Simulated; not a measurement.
Kinetic energies: the exact non-interacting value of the Kohn-Sham orbitals and orbital-free approximations, as 100 (|E| - |E exact|)/|E exact|, negative where the magnitude is too small. Species: Be2+ [He]; Be3+ 1s1; Cs4+ [Kr] 4d10 5s2 5p3; Bh [Rn] 5f14 6d5 7s2; Sr+ [Kr] 5s1. Calculated with a radial shooting solver on a logarithmic mesh with Libxc functionals: non-relativistic Kohn-Sham, LDA (Slater exchange, Perdew-Wang correlation), spin-polarised, spherical densities, point nucleus. Every spin shell is full or empty, so the densities are truly spherical. Functionals are evaluated on that one density, not self-consistently.

| functional | Be2+ | Be3+ | Cs4+ | Bh | Sr+ |
|---|---|---|---|---|---|
| exact (hartree) | 13.3442 | 7.83616 | 7542.99 | 36718.8 | 3126.79 |
| Thomas-Fermi | -9.43 | -8.40 | -5.17 | -4.19 | -5.76 |
| TF + vW | +90.57 | +91.60 | +35.11 | +27.88 | +39.71 |
| TF + vW/9 | +1.68 | +2.71 | -0.70 | -0.63 | -0.71 |
| TF + vW/5 | +10.57 | +11.60 | +2.88 | +2.22 | +3.33 |
| APBEK | +1.14 | +2.05 | +0.09 | +0.05 | +0.12 |
| revAPBEK | +2.03 | +2.94 | +0.26 | +0.17 | +0.33 |
| LKT | +61.13 | +62.53 | +18.47 | +14.26 | +21.29 |
| PG1 | +53.65 | +55.20 | +14.48 | +11.09 | +16.80 |
| DePristo-Kress | +1.71 | +2.87 | -0.14 | -0.20 | -0.07 |
| Ernzerhof | +5.32 | +6.62 | -0.44 | -0.45 | -0.38 |

Run times: 5 timed runs behind this took 0.06 to 0.38 s of wall time each (median 0.2 s), on one thread (processor not recorded).
